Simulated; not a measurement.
The numbers below are computed, except where a source is named.
All-electron atom: Sg V in [Rn] 5f14 6d2.

Code: a radial shooting solver on a logarithmic mesh with Libxc functionals. Model: Dirac Kohn-Sham, BP86, spin-unpolarised, spherical densities, finite nucleus; open shells are shared between the two j in proportion to 2j + 1; Fermi nuclear charge, rms radius 5.97 fm (estimated from 0.836 A^(1/3) + 0.57 fm).

Energy parts (eV):
| part | energy |
|---|---|
| total | -1108754.76 |
| kinetic | 1495506.13 |
| electron-nucleus | -2985833.08 |
| Hartree | 398748.21 |
| exchange-correlation | -17176.01 |

Orbitals (lengths in bohr, moments of r in powers of bohr; <r^-3> diverges for s and p1/2):
orbital  occ.  eigenvalue (eV)   <1/r>      <r^2>  <r^-3>
1s1/2       2        -165172.1   162.6  0.0001705       -
2s1/2       2        -32715.14   42.72   0.002446       -
2p1/2       2        -31786.14   42.99   0.001613       -
2p3/2       4        -23813.04   26.92   0.002763   59910
3s1/2       2        -8649.917   15.19    0.01601       -
3p1/2       2        -8204.823   15.16    0.01410       -
3p3/2       4        -6301.696   10.88    0.02008   15850
3d3/2       4        -5603.204   10.79    0.01479    2860
3d5/2       6        -5256.296   10.07    0.01633    1995
4s1/2       2        -2414.771   6.496    0.07237       -
4p1/2       2        -2201.684   6.403    0.07071       -
4p3/2       4        -1671.829   4.944    0.09542    4518
4d3/2       4        -1338.004   4.774    0.09162   788.6
4d5/2       6        -1247.694   4.522    0.09888   531.9
4f5/2       6        -808.2894   4.298    0.08676   141.7
4f7/2       8        -782.3763   4.203    0.09001   129.7
5s1/2       2        -615.8046   2.979     0.2873       -
5p1/2       2        -523.9970   2.871     0.3017       -
5p3/2       4        -379.5480   2.305     0.4066    1223
5d3/2       4        -245.5125   2.091     0.4749   187.8
5d5/2       6        -224.5227   1.987     0.5153   123.8
6s1/2       2        -130.5114   1.271      1.302       -
6p1/2       2        -100.5870   1.155      1.542       -
6p3/2       4         -74.8333  0.9195      2.224   204.4
5f5/2       6         -72.0479   1.546     0.8499   21.27
5f7/2       8         -68.3245   1.503     0.8974   18.97
6d3/2     0.8         -41.4869  0.6915      3.793   19.51
6d5/2     1.2         -39.3513  0.6565      4.154   12.54

The highest occupied level is 6d5/2 at -39.351 eV. The electron density at the nucleus is 2.053e+07 e/bohr^3. Summed over all electrons, <r^2> = 45.86 bohr^2, which gives a Langevin (diamagnetic) susceptibility term of -36.3 x 10^-6 cm^3/mol. For comparison, the ionisation energy in NIST's Atomic Spectra Database is 47.2 eV (semi-empirical). In exact Kohn-Sham theory the highest level is minus the ionisation energy, but local and semilocal functionals leave it too shallow, through self-interaction and a potential that decays too fast; potentials with the right tail come closer.

Beside tabulated values, note that spin-unpolarised runs miss the spin-polarisation part of the exchange energy of open shells.

Timing: the run behind this took 0.22 s of wall time on one thread (processor not recorded).
